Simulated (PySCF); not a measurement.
**AcOI: from structure and modes to constants**

Method: B3LYP in PySCF with Ac Stuttgart RSC 1997 with ECP60, O def2-SVP, I def2-SVP with ECP28; scalar-relativistic core potentials, no spin–orbit coupling; density-fitted integrals.

The singlet minimum has Cs symmetry. Masses (u): Ac 227.02775, O 15.99492, I 126.90447.

```xyz
3
charge 0 multiplicity 1, angstrom
Ac   -0.8420    0.0000   -0.6239
O    -2.5174    0.0000    0.3933
I     1.8244    0.0000    1.0669
```

Harmonic wavenumbers (cm⁻¹): 85.9 (a', ×1), 144.4 (a', ×1), 767.2 (a', ×1).

Q: Find the principal moments of inertia and the rotational constants. What kind of rotor is it?

A: About the centre of mass I = 43.709, 876.27, 919.98 u Å². With B = 16.8576/I this gives 0.3857, 0.01924, 0.01832 cm⁻¹. The molecule is an asymmetric top with κ = -1.00.

Q: What is the harmonic zero-point energy?

A: Half the sum of all 3 wavenumbers, 997/2 = 499 cm⁻¹, which is 6.0 kJ/mol (1 cm⁻¹ = 0.0119627 kJ/mol).

Q: Find the vibrational entropy and heat capacity at 298.15 K.

A: With u = 1.43878 ω/T, each mode gives S = R[u/(eᵘ−1) − ln(1−e⁻ᵘ)] and C = R u² eᵘ/(eᵘ−1)².
| ω (cm⁻¹) | u | S (J/(mol K)) | C (J/(mol K)) |
| --- | --- | --- | --- |
| 85.9 | 0.415 | 15.69 | 8.20 |
| 144.4 | 0.697 | 11.49 | 7.99 |
| 767.2 | 3.702 | 0.99 | 2.96 |
The sums over all modes are S = 28.2 and C = 19.1 J/(mol K); the softest mode gives 56 % of the entropy.

Q: Give the standard entropy (298.15 K, 1 bar) by its translational, rotational, vibrational and spin parts, and Cp.

A: Sackur–Tetrode with M = 369.93 u gives 182.6; rotation with symmetry number 1 gives 120.8; vibration 28.2; spin R ln 1 = 0.0. The total is 331.5 J/(mol K), and Cp = 4 R + 19.1 = 52.4 J/(mol K).

Other isomers or separated fragments may lie lower. Spin–orbit coupling, left out here, can matter for elements this heavy.

Cost: the PySCF run behind this (3 atoms in its input) took 2 min on 4 threads (processor not recorded).
